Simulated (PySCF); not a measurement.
In(H)(OH)2(SH2) (H₅InO₂S), SMILES S.[OH][InH][OH] (of its parts, which are bonded in the computed structure), neutral, multiplicity 1.

Coordinates come from a B3LYP-D3(BJ)/def2-SVP optimisation. The structure was generated by enumeration; whether it is a known compound was not checked. The def2 effective core potentials stand for the cores of In; spin–orbit coupling is left out. Other conformers were not sampled.

Computed with PySCF with r2SCAN/def2-TZVP.

Gas-phase values at a fixed geometry.

- total energy: -741.86453 hartree
- point group: Cs
- highest occupied level: -6.65 eV
- lowest empty level: -1.28 eV
- orbital gap: 5.36 eV
- dipole moment: 2.38 D
- quadrupole, principal values (traceless, Buckingham form, about the centre of nuclear charge): -10.27, 2.48, 7.79 D·Å
- mean static polarisability: 67.2 bohr³ (9.95 Å³)
- polarisability, principal values: 59.4, 64.0, 78.1 bohr³
